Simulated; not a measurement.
B2As3⁻. Total charge -1; singlet. Geometry relaxed at PBE-D4/def2-SVPD.

Cartesian coordinates in Å:
```
B 0.248 -0.344 -0.535
B -0.665 0.991 0.184
As 0.537 0.333 1.589
As 0.620 -1.934 0.499
As -0.740 0.953 -1.736
```

The structure comes from a short search, and lower isomers may exist.

Task: Estimate the harmonic wavenumbers at RKS PBE-D4/def2-SVPD (unscaled). Is this a minimum?

Result: 163, 188, 232, 267, 305, 344, 624, 822, 894 cm⁻¹. Yes, no mode is imaginary beyond noise. Zero-point energy 23.0 kJ/mol. It took 64 s on 4 threads of Arm Neoverse N1 on a shared host.
